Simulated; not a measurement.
Values are calculated unless marked as measured or tabulated.
Species: the protactinium ion Pa3+. Configuration: [Rn] 5f2. Code: a radial shooting solver on a logarithmic mesh with Libxc functionals. Model: scalar-relativistic Kohn-Sham, Slater X-alpha with alpha = 0.667, spin-polarised, spherical densities, finite nucleus; open shells are filled with parallel spins first (spin-orbit coupling, left out, can overturn this in heavy ions); Fermi nuclear charge, rms radius 5.6995 fm.

Normalised radial functions P(r) = r R(r), r in bohr:

r            5d up  5f down
0.0008558   0.0000   0.0000
0.001151    0.0000   0.0000
0.001547    0.0001   0.0000
0.002063    0.0002   0.0000
0.002774    0.0004   0.0000
0.003729    0.0008   0.0000
0.005014    0.0017   0.0000
0.006688    0.0036   0.0000
0.008991    0.0077   0.0001
0.01209     0.0162   0.0002
0.01625     0.0332   0.0006
0.02185     0.0656   0.0016
0.02914     0.1208   0.0043
0.03918     0.2102   0.0113
0.05268     0.3294   0.0275
0.07083     0.4426   0.0620
0.09447     0.4655   0.1241
0.127       0.2893   0.2229
0.1708     -0.1192   0.3385
0.2296     -0.5611   0.4094
0.3062     -0.6453   0.3498
0.4117     -0.1456   0.1036
0.5535      0.6717  -0.2807
0.7442      1.1909  -0.6493
0.9925      1.0980  -0.8406
1.334       0.6390  -0.8187
1.794       0.2369  -0.6433
2.412       0.0527  -0.4152
3.217       0.0066  -0.2165
4.325       0.0003  -0.0808
5.815       0.0000  -0.0193

5d up: eigenvalue -114.25 eV, 2 radial nodes at r = 0.158, 0.435 bohr, <r> = 0.908 bohr, 90 % of the charge inside 1.32 bohr. 5f down (empty): eigenvalue -22.277 eV, 1 radial node at r = 0.449 bohr, <r> = 1.51 bohr, 90 % of the charge inside 2.44 bohr.

Time and hardware: the calculation behind this took 0.25 s on one thread (processor not recorded).
